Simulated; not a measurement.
The numbers below are computed, except where a source is named.
Species: U LXXXVIII. Configuration: [He] 2s2 2p1. Level of theory: Dirac Kohn-Sham, PBE, spin-unpolarised, spherical densities, point nucleus; open shells fill j = l - 1/2 first (a radial shooting solver on a logarithmic mesh with Libxc functionals).

Normalised radial functions P(r) = r R(r) (large component), r in bohr:

r	2s1/2	2p1/2
0.001142	1.2996	0.2301
0.001277	1.3903	0.2550
0.001417	1.4777	0.2809
0.001572	1.5677	0.3099
0.001745	1.6596	0.3424
0.001936	1.7528	0.3787
0.002148	1.8464	0.4195
0.002403	1.9462	0.4691
0.002666	2.0365	0.5211
0.002958	2.1227	0.5795
0.003283	2.2027	0.6452
0.003642	2.2743	0.7191
0.004074	2.3385	0.8088
0.004521	2.3829	0.9027
0.005016	2.4089	1.0077
0.005566	2.4123	1.1251
0.006176	2.3889	1.2558
0.006908	2.3282	1.4125
0.007665	2.2338	1.5737
0.008505	2.0977	1.7507
0.009437	1.9153	1.9434
0.01047	1.6825	2.1517
0.01171	1.3719	2.3921
0.013	1.0257	2.6284
0.01442	0.6242	2.8743
0.016	0.1699	3.1254
0.01775	-0.3316	3.3763
0.0197	-0.8712	3.6198
0.02204	-1.4800	3.8640
0.02445	-2.0529	4.0634
0.02713	-2.6117	4.2250
0.0301	-3.1325	4.3374
0.0334	-3.5893	4.3893
0.03736	-3.9803	4.3660
0.04146	-4.2245	4.2631
0.046	-4.3355	4.0783
0.05104	-4.3032	3.8133
0.05664	-4.1277	3.4757
0.06335	-3.7922	3.0467
0.07029	-3.3699	2.6083
0.07799	-2.8753	2.1550
0.08654	-2.3478	1.7117
0.09603	-1.8277	1.3012
0.1074	-1.3162	0.9169
0.1192	-0.9140	0.6260
0.1322	-0.5956	0.4022
0.1467	-0.3619	0.2415
0.1628	-0.2035	0.1345
0.1807	-0.1051	0.0689
0.2021	-0.0464	0.0303
0.2242	-0.0195	0.0127
0.2488	-0.0073	0.0047
0.2761	-0.0024	0.0015
0.3063	-0.0007	0.0004
0.3426	-0.0001	0.0001
0.3802	0.0000	0.0000
0.4218	0.0000	0.0000

2s1/2: eigenvalue -31870 eV, 1 radial node at r = 0.0166 bohr, <r> = 0.0547 bohr, 90 % of the charge inside 0.0862 bohr. 2p1/2: eigenvalue -31479 eV, 0 radial nodes, <r> = 0.0440 bohr, 90 % of the charge inside 0.0742 bohr.

Time and hardware: the run behind this took 0.03 s (wall time) on one thread (processor not recorded).
